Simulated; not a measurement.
Isolated molecules relaxed with PBE0-D4/def2-TZVP; ΔE leaves out vibrations. CBS: MP2 limit from def2 TZ/QZ plus the TZ coupled-cluster correction, frozen cores. Functionals use def2-TZVPP. Scalar relativity is left out up to krypton.

Reaction (ligand exchange at a B–C bond): `B/C=C/[SiH3]` + `C[NH][ZnH]` → `B[N](C)[ZnH]` + `C=C[SiH3]`

| level | ΔE (kcal/mol) |
| --- | --- |
| PBE | -33.5 |
| CCSD(T)/def2-TZVPP | -35.3 |
| SCS-MP2/def2-QZVPP | -33.9 |
| MP2/CBS(def2) | -33.9 |

Task: What does CCSD(T)/CBS give? (Best estimate.)

Result: the program gave: -34.2 kcal/mol. The listed levels differ from it by 0.7, -1.1, 0.3, 0.3 kcal/mol.

Largest T1 diagnostic among the species: 0.016.

In def2-TZVPP, CCSD(T) changes the Hartree–Fock value by −3.3 kcal/mol (the triples alone add −0.5 kcal/mol) and MP2 by −3.1 kcal/mol.

Wall-clock times of runs on species here: CCSD(T)/def2-TZVPP single point (2 runs), 19 s to 7.1 min each. They ran on 2 threads of Arm Neoverse V1 (where recorded). Some shared hosts; development build.
